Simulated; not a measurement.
`C[SiH2][Zn][NH2]`, 11 atoms. The species carries charge 0 and has multiplicity 1. For Zn the d shell is correlated and the shells below it are frozen. Scalar relativity is left out up to krypton. All runs use 4 threads of an Intel Xeon on a shared host. Correlated methods freeze the cores.

Task: Give the basis size and wall time and peak host memory of each of these runs. RHF-CCSD(T) with 3s3p of Cu, Zn/def2-SVP energy; RKS ωB97M-V/def2-QZVPP energy; RKS PBE0-D4/def2-SVP energy; RHF-MP2 with 3s3p of Cu, Zn/def2-QZVPP energy; direct RPA on PBE orbitals with 3s3p of Cu, Zn/def2-TZVPP energy; RHF-CCSD(T) with 3s3p of Cu, Zn/def2-TZVPP energy; RKS PBE0-D4/def2-TZVP relaxation (28 steps); RKS PBE-QIDH (frozen core with 3s3p of Cu, Zn)/def2-TZVPP energy; RKS PBE0-D4/def2-QZVPP energy; RKS LC-ωPBE/def2-TZVPP energy; RKS PBE-D4/def2-TZVPP energy and forces; RKS PBE0-D4/def2-TZVP frequencies. (An estimate is asked.)

Result: The calculation gave: Other jobs shared the machine, so times are rough.

```json
{"level": "RKS PBE0-D4/def2-SVP", "job": "energy", "functions": "112", "wall time": "2.8 s", "peak host memory (GiB)": "0.55"}
{"level": "RKS PBE-D4/def2-TZVPP", "job": "energy and forces", "functions": "266", "wall time": "5.5 s", "peak host memory (GiB)": "0.36"}
{"level": "RKS LC-ωPBE/def2-TZVPP", "job": "energy", "functions": "266", "wall time": "6 s", "peak host memory (GiB)": "0.55"}
{"level": "direct RPA on PBE orbitals with 3s3p of Cu, Zn/def2-TZVPP", "job": "energy", "functions": "266", "wall time": "9.6 s", "peak host memory (GiB)": "0.61"}
{"level": "RHF-CCSD(T) with 3s3p of Cu, Zn/def2-SVP", "job": "energy", "functions": "112", "wall time": "11 s", "peak host memory (GiB)": "0.55"}
{"level": "RKS PBE-QIDH (frozen core with 3s3p of Cu, Zn)/def2-TZVPP", "job": "energy", "functions": "266", "wall time": "13 s", "peak host memory (GiB)": "0.71"}
{"level": "RKS PBE0-D4/def2-QZVPP", "job": "energy", "functions": "494", "wall time": "19 s", "peak host memory (GiB)": "1.9"}
{"level": "RKS ωB97M-V/def2-QZVPP", "job": "energy", "functions": "494", "wall time": "35 s", "peak host memory (GiB)": "2.3"}
{"level": "RHF-MP2 with 3s3p of Cu, Zn/def2-QZVPP", "job": "energy", "functions": "494", "wall time": "42 s", "peak host memory (GiB)": "2.9"}
{"level": "RKS PBE0-D4/def2-TZVP", "job": "relaxation (28 steps)", "functions": "189", "wall time": "2.9 min", "peak host memory (GiB)": "0.53"}
{"level": "RHF-CCSD(T) with 3s3p of Cu, Zn/def2-TZVPP", "job": "energy", "functions": "266", "wall time": "3.9 min", "peak host memory (GiB)": "6.3"}
{"level": "RKS PBE0-D4/def2-TZVP", "job": "frequencies", "functions": "189", "wall time": "4.9 min", "peak host memory (GiB)": "0.55"}
```

LC-ωPBE has ω = 0.4 bohr⁻¹.
